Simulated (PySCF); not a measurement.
Species: Ga(NH2tBu)Et3, C₁₀H₂₆GaN.
Cartesian coordinates in Å at the PBE0-D3(BJ)/def2-SVP level; atoms count from 1:
```
atom  x, y, z in Å
Ga1   -0.2693    0.2057   -0.8778
N2    -0.2577    0.1949    1.2976
C3     0.3012   -0.8471    2.1937
C4     0.1319   -0.4065    3.6487
C5    -0.4557   -2.1468    1.9454
C6     1.7794   -1.0180    1.8638
H7     0.1920    1.0901    1.5014
H8    -1.2450    0.3382    1.5210
H9     0.6602    0.5416    3.8398
H10    0.5409   -1.1615    4.3366
H11   -0.9316   -0.2652    3.9005
H12   -1.5338   -2.0229    2.1370
H13   -0.3332   -2.4835    0.9072
H14   -0.0846   -2.9351    2.6160
H15    1.9161   -1.3518    0.8264
H16    2.3278   -0.0709    1.9893
H17    2.2334   -1.7621    2.5340
C18    1.6691    0.3445   -1.3795
C19    1.8491    0.9441   -2.7737
H20    2.1492   -0.6493   -1.3393
H21    2.2057    0.9649   -0.6383
H22    2.9088    1.0409   -3.0690
H23    1.3587    0.3305   -3.5481
H24    1.4039    1.9506   -2.8454
C25   -1.2531    1.9559   -1.0130
C26   -0.5480    3.1503   -0.3754
H27   -2.2799    1.8587   -0.6142
H28   -1.3916    2.1516   -2.0919
H29   -1.0695    4.1092   -0.5443
H30   -0.4553    3.0502    0.7224
H31    0.4777    3.2717   -0.7624
C32   -1.3080   -1.4221   -1.4126
C33   -1.8827   -1.2870   -2.8223
H34   -2.1279   -1.5997   -0.6938
H35   -0.6611   -2.3164   -1.3609
H36   -2.4614   -2.1727   -3.1390
H37   -2.5560   -0.4177   -2.9050
H38   -1.0894   -1.1420   -3.5749
```

The closed-shell ground state was solved at several levels (PySCF, density fitting, gas phase). The calculation is non-relativistic and has no spin–orbit coupling, an omission that weighs most on gallium.

```json
{"level": "B3LYP/pcSseg-1 (pcSseg-2 on Ga)", "basis functions": "380", "total energy (Eh)": "-2376.4068", "HOMO (eV)": "-5.93", "LUMO (eV)": "0.06", "gap (eV)": "5.99", "dipole (D)": "4.93"}
{"level": "PBE0/def2-SVPD", "basis functions": "466", "total energy (Eh)": "-2375.0002", "HOMO (eV)": "-6.17", "LUMO (eV)": "-0.16", "gap (eV)": "6.01", "dipole (D)": "4.89"}
{"level": "PBE0/pcSseg-1 (pcSseg-2 on Ga)", "basis functions": "380", "total energy (Eh)": "-2375.5205", "HOMO (eV)": "-6.14", "LUMO (eV)": "0.36", "gap (eV)": "6.50", "dipole (D)": "4.92"}
```

Problem. What might PBE/pcSseg-1 (pcSseg-2 on Ga) (380 basis functions) give for the same quantities?

Solution. Total energy -2375.4031 Eh, HOMO -4.95 eV, LUMO -0.48 eV, gap 4.47 eV, dipole 4.82 D.

Problem. Over all these levels, which gives the widest orbital gap and which the narrowest?

Solution. PBE0/pcSseg-1 (pcSseg-2 on Ga) (global hybrid, 25 % exact exchange) has the widest, 6.50 eV, and PBE/pcSseg-1 (pcSseg-2 on Ga) (GGA) the narrowest, 4.47 eV. The two share the basis. From the narrowest to the widest the HOMO moves by -1.19 eV and the LUMO by +0.84 eV.

Problem. In the pcSseg-1 (pcSseg-2 on Ga) basis, how does the gap go with the fixed share of exact exchange?

Solution. PBE (0 %) 4.47 eV; B3LYP (20 %) 5.99 eV; PBE0 (25 %) 6.50 eV. Each rise in the share widens the gap here.

Problem. How far do the dipole and the HOMO energy spread over the levels?

Solution. The dipole runs from 4.82 to 4.93 D (mean 4.89 D) and the HOMO from -6.17 to -4.95 eV.

One conformer stands for the species.

Wall-clock times with 38 atoms in the input: PBE/pcSseg-1 Ga:pcSseg-2 NMR shielding, 3.2 min; B3LYP/pcSseg-1 Ga:pcSseg-2 NMR shielding, 3.2 min; PBE0/pcSseg-1 Ga:pcSseg-2 NMR shielding, 4.1 min; TDDFT PBE0/def2-SVPD, 6.7 min. They ran on 2 threads of Intel Xeon at 2.7 GHz. Each time covers all that its run computed. The hosts were shared with other jobs.
